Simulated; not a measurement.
Reaction (ligand exchange at a Zn–Br bond): `[ZnH][Br]` + dimethylamine → `C[N](C)[ZnH]` + HBr

Computed with an electronic-structure code on PBE0-D4/def2-TZVP structures; ΔE is electronic, products minus reactants. CCSD(T)/CBS is the MP2 limit (def2-TZVPP, def2-QZVPP) plus CCSD(T) − MP2 in def2-TZVPP, frozen cores. DFT in def2-TZVPP. For Br outer-core shells are correlated without core-valence functions, which leaves a few kJ/mol of doubt a bond. Scalar relativity is left out up to krypton.

| level | ΔE (eV) |
| --- | --- |
| r2SCANh-D4 | 1.57 |
| BHLYP-D4 | 1.68 |
| CAM-B3LYP-D4 | 1.52 |
| PBE-QIDH | 1.61 |
| PBE0 | 1.61 |
| r2SCANh | 1.58 |
| CCSD/def2-SVP | 1.54 |
| CCSD(T)/def2-SVP | 1.50 |

(1) What does CCSD(T)/CBS give? (Estimate.)

Largest T1 diagnostic among the species: 0.015.

Answers

(1) Computed: +1.56 eV. The listed levels differ from it by 0.01, 0.12, -0.04, 0.05, 0.05, 0.02, -0.02, -0.06 eV.

From r2SCAN to r2SCAN0 (25 % exact exchange), in def2-TZVPP and without D4, ΔE moves by +0.11 eV. In def2-TZVPP, CCSD(T) changes the Hartree–Fock value by −0.51 eV (the triples alone add −0.07 eV) and MP2 by −0.55 eV. At CCSD(T), def2-SVP lies −0.06 eV from the extrapolated value and def2-TZVPP −0.08 eV.

Wall times of runs on species here (2 to 11 atoms): CCSD(T)/def2-SVP single point (2 runs), 0.45 to 1.4 s each on 2 threads; PBE0-D4/def2-TZVP vibrational analysis (3 runs), 3.5 s to 2 min each on 2 to 4 threads. They ran on AMD EPYC 7R13 or Arm Neoverse V2 (where recorded). Some hosts were shared, and the program was a development build.
